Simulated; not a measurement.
Ideal-gas functions of `B[CH](Cl)[GaH2]` at 600 K and 1 bar, from a frequency run at PBE0-D4/def2-TZVP.

Molar mass 133.04 g/mol, point group C1 (symmetry number 1), electronic degeneracy 1, moments of inertia 99.258, 174.019, 245.935 u Å². Harmonic wavenumbers (cm⁻¹, unscaled): 138, 165, 287, 333, 418, 450, 546, 581, 612, 721, 822, 896, 956, 1097, 1189, 1297, 2015, 2038, 2575, 2668, 3209.

Use S(trans) = R[1.5 ln M + 2.5 ln T − 1.1517]; rotational temperatures θ = 24.2544 K / I; S(rot) = R[ln(√π/σ · √(T³/θAθBθC)) + 1.5]; for each mode x = 1.438777 ν̃/T, S = R[x/(eˣ − 1) − ln(1 − e⁻ˣ)] and H = RT x/(eˣ − 1); 1 cm⁻¹ = 0.0119627 kJ/mol; R = 8.31446 J/(mol·K).

Problem. By hand: the entropy, in J/(mol·K).

Solution. Translation 184.4. Rotation: θ = 0.2444, 0.1394, 0.0986 K, giving 120.7. Vibration, mode by mode: 17.55, 16.08, 11.58, 10.40, 8.63, 8.07, 6.64, 6.20, 5.83, 4.73, 3.90, 3.39, 3.03, 2.32, 1.95, 1.59, 0.39, 0.37, 0.12, 0.10, 0.03, in all 112.9. Electronic 0.0. Sum 418.0 J/(mol·K).

Problem. By hand: H − E and G − E in kJ/mol, counted from the electronic energy.

Solution. Zero-point energy ½ × 23013 × 0.0119627 = 137.6; thermal vibration 36.9; translation, rotation and pV give 4 RT = 20.0. H − E = 194.5 kJ/mol, and G − E = 194.5 − 600 × 418.0/1000 = -56.3 kJ/mol.

Vibration gives 27 % of the entropy, 17.5 J/(mol·K) of it from the mode under 150 cm⁻¹: soft modes count most, and the harmonic formula is weakest for them. The sum counts one conformer and one mirror image; others add a mixing term.

Wall times of runs on this molecule (9 atoms): PBE0-D4/def2-TZVP relaxation, 2.3 min; PBE0-D4/def2-TZVP vibrational analysis, 4.1 min. They ran on 4 threads (processor not recorded). The program was a development build.
